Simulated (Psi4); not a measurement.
Psi4 was given this input:
```
memory 2 GB

molecule {
0 1
C    -0.00358310   -0.00726810    1.44953113
C    -0.00031404   -0.00063701    0.12704302
H    -0.00279626    0.90390212    2.02374365
H    -0.00718605   -0.92415062    2.01456675
C     0.00471228    1.26727735   -0.67219236
H     0.00522655    2.14004904   -0.02485143
H     0.88583506    1.30548006   -1.31233657
H    -0.87305594    1.30972549   -1.31666310
C    -0.00135772   -1.26047284   -0.68488177
H    -0.00505058   -2.13969210   -0.04633590
H    -0.87930414   -1.29223249   -1.32972503
H     0.87958687   -1.29647792   -1.32539850
}

set {
  basis def2-sv(p)
}

energy('b3lyp')
print_variables()
```

Question: What total energy does B3LYP/def2-SV(P) in Psi4 give?

Answer: -157.0921 Eh

Question: Predict the nuclear repulsion energy from B3LYP/def2-SV(P).

Answer: 120.4283 Eh

Question: Predict the number of basis functions from B3LYP/def2-SV(P).

Answer: 72

Question: What dipole moment does B3LYP/def2-SV(P) give?

Answer: 0.55 D
